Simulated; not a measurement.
Ionisation ladder of actinium, from Ac XXIII to Ac XLIV. Each ion is in the ground configuration listed by NIST, and IE = E(next ion) - E(this ion). All-electron calculation, scalar-relativistic Kohn-Sham, PBEsol, spin-polarised, spherical densities, finite nucleus; open shells are filled with parallel spins first (spin-orbit coupling, left out, can overturn this in heavy ions); Fermi nuclear charge, rms radius 5.6697 fm. Program: a radial shooting solver on a logarithmic mesh with Libxc functionals.

| species | configuration | E (hartree) | IE, Delta-SCF (eV) | -e(HOMO) (eV) | HOMO | <r> HOMO (bohr) | IE, NIST (eV) | kind | error (eV) |
|---|---|---|---|---|---|---|---|---|---|
| Ac XXIII | [Kr] 4d10 4f14 5s2 5p5 | -25504.7546 | 635.28 | 621.00 | 5p down | 0.735 | 640 | theory | -4.7 |
| Ac XXIV | [Kr] 4d10 4f14 5s2 5p4 | -25481.4084 | 664.67 | 650.49 | 5p down | 0.729 | 670 | theory | -5.3 |
| Ac XXV | [Kr] 4d10 4f14 5s2 5p3 | -25456.9823 | 701.81 | 687.04 | 5p up | 0.724 | 710 | theory | -8.2 |
| Ac XXVI | [Kr] 4d10 4f14 5s2 5p2 | -25431.1911 | 732.35 | 717.61 | 5p up | 0.718 | 780 | theory | -47.7 |
| Ac XXVII | [Kr] 4d10 4f14 5s2 5p1 | -25404.2778 | 762.72 | 748.10 | 5p up | 0.712 | 820 | theory | -57.3 |
| Ac XXVIII | [Kr] 4d10 4f14 5s2 | -25376.2484 | 899.21 | 883.31 | 5s | 0.654 | 920 | theory | -20.8 |
| Ac XXIX | [Kr] 4d10 4f14 5s1 | -25343.2030 | 935.44 | 919.39 | 5s up | 0.650 | 950 | theory | -14.6 |
| Ac XXX | [Kr] 4d10 4f14 | -25308.8264 | 1091.3 | 1062.7 | 4f | 0.361 | 1030 | theory | +61.3 |
| Ac XXXI | [Kr] 4d10 4f13 | -25268.7215 | 1149.8 | 1120.7 | 4f down | 0.356 | 1100 | theory | +49.8 |
| Ac XXXII | [Kr] 4d10 4f12 | -25226.4660 | 1209.4 | 1179.8 | 4f down | 0.352 | 1170 | theory | +39.4 |
| Ac XXXIII | [Kr] 4d10 4f11 | -25182.0218 | 1270.0 | 1239.9 | 4f down | 0.348 | 1240 | theory | +30.0 |
| Ac XXXIV | [Kr] 4d10 4f10 | -25135.3516 | 1331.5 | 1301.0 | 4f down | 0.345 | 1310 | theory | +21.5 |
| Ac XXXV | [Kr] 4d10 4f9 | -25086.4190 | 1394.0 | 1363.0 | 4f down | 0.341 | 1380 | theory | +14.0 |
| Ac XXXVI | [Kr] 4d10 4f8 | -25035.1887 | 1457.5 | 1426.1 | 4f down | 0.337 | 1460 | theory | -2.5 |
| Ac XXXVII | [Kr] 4d10 4f7 | -24981.6265 | 1537.7 | 1505.3 | 4f up | 0.333 | 1530 | theory | +7.7 |
| Ac XXXVIII | [Kr] 4d10 4f6 | -24925.1175 | 1604.1 | 1571.2 | 4f up | 0.329 | 1610 | theory | -5.9 |
| Ac XXXIX | [Kr] 4d10 4f5 | -24866.1685 | 1671.4 | 1638.1 | 4f up | 0.326 | 1680 | theory | -8.6 |
| Ac XL | [Kr] 4d10 4f4 | -24804.7441 | 1739.7 | 1706.0 | 4f up | 0.323 | 1750 | theory | -10.3 |
| Ac XLI | [Kr] 4d10 4f3 | -24740.8095 | 1809.0 | 1774.8 | 4f up | 0.319 | 1820 | theory | -11.0 |
| Ac XLII | [Kr] 4d10 4f2 | -24674.3309 | 1879.1 | 1844.5 | 4f up | 0.316 | 1900 | theory | -20.9 |
| Ac XLIII | [Kr] 4d10 4f1 | -24605.2754 | 1950.1 | 1915.1 | 4f up | 0.313 | 1970 | theory | -19.9 |
| Ac XLIV | [Kr] 4d10 | -24533.6109 | 2317.9 | 2286.3 | 4d | 0.335 | 2298 | theory | +19.9 |

Reference values: NIST Atomic Spectra Database (exp. = measured, semi-emp. = semi-empirical, theory = theoretical value adopted there). The ionisation energy per charge of the ion left behind rises most, in proportion, at Ac XLIV ([Kr] 4d10), from 45.351 to 52.681 eV. Open shells are spherical and high-spin; term and fine-structure splittings are not resolved. Spin-orbit splitting is averaged out at the scalar-relativistic level.

Timing: 23 timed runs behind this needed 0.15 to 0.23 s of wall time each (median 0.18 s), on one thread (processor not recorded).
